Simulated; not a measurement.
A set of 12 reactions (group exchange), with CCSD(T)/CBS values in kJ/mol:

```tsv
reaction	ΔE
`[BH2][GeH2][Cl]` + `C#C` → `C#[C][GeH2][Cl]` + BH₃	-19.0
`O=C[CH2][ZnH]` + `COBCl` → `CO[BH][ZnH]` + `O=CCCl`	198.5
`B/C=C(\Cl)C=C` + `CCCCl` → `BCCCCl` + `C=CC(=C)Cl`	27.6
`NCC(O)=S` + `BC` → `BCC(O)=S` + CH₃NH₂	29.7
`CNC[TeH]` + `[CH3][AlH][CH3]` → `[CH3][AlH][CH2][TeH]` + `CNC`	-29.9
`O[SiH]1BN1` + `CC(F)S` → `S[SiH]1BN1` + `CC(O)F`	26.3
`C=CCC=O` + `C=[CH][GeH3]` → `C=[CH][GeH2][CH]=C` + `CC=O`	-22.1
`[BH2][SnH2][SiH2][SiH3]` + `FC[SiH2]F` → `F[SiH2]C(F)[SiH3]` + `[BH2][SnH2][SiH3]`	23.6
`C[SiH2]O[SiH2]Cl` + `CC(F)S` → `C[SiH2]C(F)S` + `CO[SiH2]Cl`	197.8
`CSC([SiH3])S` + `[NH2][AlH2]` → `[NH2][AlH][SiH3]` + `CSCS`	-16.4
`F[SiH](Cl)C[SiH3]` + `C=C` → `C=CC[SiH](F)Cl` + SiH₄	36.7
`O=C[CH2][ZnH]` + `[SiH3]Cl` → `Cl[SiH2][ZnH]` + `CC=O`	-15.2
```

Computed with an electronic-structure code on PBE0-D4/def2-TZVP structures; ΔE is electronic, products minus reactants. CCSD(T)/CBS adds triple-zeta CCSD(T) − MP2 to the extrapolated MP2 energy (def2 sets, frozen cores). This one scheme is used for every species. Functionals use def2-TZVPP. B3LYP here is the variant with VWN-RPA as its local correlation; programs differ in this. Elements past krypton have def2 core potentials. For Ge, Sn, Te outer-core shells are correlated without core-valence functions, which leaves a few kJ/mol of doubt a bond. Scalar relativity is left out up to krypton. One conformer a species, not always the lowest. Close contacts that the SMILES don't draw, and that count in the energies: Te···Al 2.86 Å in `[CH3][AlH][CH2][TeH]`.

Give the mean, mean absolute and largest difference (level minus CCSD(T)/CBS, kJ/mol) for: PBE-D4, r2SCAN-D4, B3LYP-D4, ωB97M-V, B2PLYP, PBE, r2SCAN, HF/def2-TZVPP, CCSD/def2-TZVPP, HF/def2-QZVPP, MP2/def2-QZVPP, SCS-MP2/def2-QZVPP, MP2/CBS(def2), CCSD/CBS(def2). (An estimate is asked.)

The calculation gave: 
| level | mean | mean absolute | largest |
| --- | --- | --- | --- |
| PBE-D4 | -2.9 | 7.7 | -22.0 |
| r2SCAN-D4 | 0.3 | 4.0 | 9.9 |
| B3LYP-D4 | -0.5 | 3.3 | -7.9 |
| ωB97M-V | -0.6 | 3.0 | -7.0 |
| B2PLYP | 0.5 | 3.4 | 7.4 |
| PBE | -3.0 | 8.6 | -21.4 |
| r2SCAN | 0.3 | 4.2 | -10.0 |
| HF/def2-TZVPP | 0.6 | 7.4 | 14.9 |
| CCSD/def2-TZVPP | -0.4 | 2.3 | -5.1 |
| HF/def2-QZVPP | 1.0 | 7.2 | 16.5 |
| MP2/def2-QZVPP | 2.6 | 5.5 | 13.3 |
| SCS-MP2/def2-QZVPP | 1.2 | 4.3 | -11.8 |
| MP2/CBS(def2) | 2.7 | 5.0 | 12.5 |
| CCSD/CBS(def2) | 0.2 | 1.4 | 3.4 |

The largest T1 diagnostic in the set is 0.016, for `O=C[CH2][ZnH]` (customary mark 0.02).

CCSD(T)/CBS is a level of theory with its own doubt, and the functionals carry their triple-zeta basis error, so these figures describe this set and don't rank the functionals.

Wall times of runs on species here (4 to 13 atoms): PBE-D4/def2-TZVPP single point (45 runs), 0.4 to 11 s each on 2 to 4 threads, plus one NVIDIA H100 GPU for one of the runs; B3LYP-D4/def2-TZVPP single point (45 runs), 0.45 to 12 s each on 2 to 4 threads, plus one NVIDIA H100 GPU for one of the runs; B97M-V/def2-TZVPP single point (33 runs), 0.85 to 20 s each on 2 to 4 threads; CCSD(T)/def2-QZVPP single point (7 runs), 4.6 to 77 s each on 2 threads, plus one NVIDIA H100 GPU for 2 of the runs; PBE0-D4/def2-TZVP relaxation (45 runs), 2 s to 3.2 min each on 2 to 4 threads, plus one NVIDIA H100 GPU for one of the runs; PBE0-D4/def2-TZVP vibrational analysis (33 runs), 3.5 s to 5.6 min each on 2 to 4 threads. They ran on various AMD EPYC, Arm Neoverse and Intel Xeon processors (where recorded). Some hosts and some GPUs were shared with other jobs. The program was a development build.
